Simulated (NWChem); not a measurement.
```tsv
	SMILES	formula	geometry optimised at
A	FC1=C(F)CC1	C4H4F2	PBE0/def2-SVP
B	N1B(C=CC=1)F	C3H3BFN	B3LYP/6-31G* (spherical d)
C	N#C[C@@H](F)[SiH3]	C2H4FNSi	PBE0/def2-SVP
D	O=C=[N][AlH][N]=C=O	C2HAlN2O2	PBE-D3(BJ)/def2-SVP
```

**Question.** Rank by dipole moment, lowest first, as NWChem gives it at MN15/def2-SVP. Flexible species stand in one conformer each, which need not be the lowest.

**Answer.** D (1.74 D), A (2.08 D), B (2.98 D), C (3.28 D)
